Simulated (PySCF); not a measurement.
Zero-point energy (kcal/mol) of eight molecules of H, C, N, O, S and their like: PBE-D3(BJ) beside B3LYP-D3(BJ), computed with PySCF for isolated molecules in the bases named; differences from unrounded values. The eight are the first of their class met in an unordered collection, after screening for sound electronic states; none was chosen by its value. Each level has its own optimised geometry.

```csv
molecule,basis,B3LYP-D3(BJ),PBE-D3(BJ),difference
"sulfuric acid (H₂O₄S), SMILES O=S(=O)(O)O",def2-SVP,24.16,23.31,-0.86
"O₃S, SMILES O=S(=O)=O",def2-TZVP,7.74,?,?
"carbonyl sulfide (COS), SMILES S=C=O",def2-TZVP,5.80,5.65,-0.15
"dimethyl ether (C2H6O), SMILES COC",def2-TZVP,49.84,48.42,-1.42
"C₄H₆OSe, SMILES C1=C[Se]CCO1",def2-SVP,58.88,?,?
"trans-(1R,2R)-2-methoxycyclopropan-1-ol (C4H8O2), SMILES CO[C@@H]1C[C@H]1O",def2-SVP,73.99,71.89,-2.10
"C₄H₈S, SMILES C1SCCC1",def2-SVP,71.06,69.20,-1.87
"C₄H₆OSe, SMILES [SeH]COC=C=C",def2-SVP,54.42,?,?
```

**Question.** Some entries are withheld; supply them. (An estimate is asked for; the answer gives what the named calculation found.)

**Answer.** 
- C₄H₆OSe, SMILES C1=C[Se]CCO1, PBE-D3(BJ): 57.21
- C₄H₆OSe, SMILES C1=C[Se]CCO1, difference: -1.67
- O₃S, SMILES O=S(=O)=O, PBE-D3(BJ): 7.39
- O₃S, SMILES O=S(=O)=O, difference: -0.35
- C₄H₆OSe, SMILES [SeH]COC=C=C, PBE-D3(BJ): 52.87
- C₄H₆OSe, SMILES [SeH]COC=C=C, difference: -1.55

PBE-D3(BJ) lies below B3LYP-D3(BJ) in 8 and above it in 0 of the eight; the mean signed difference is -1.25 and the largest -2.10 kcal/mol.
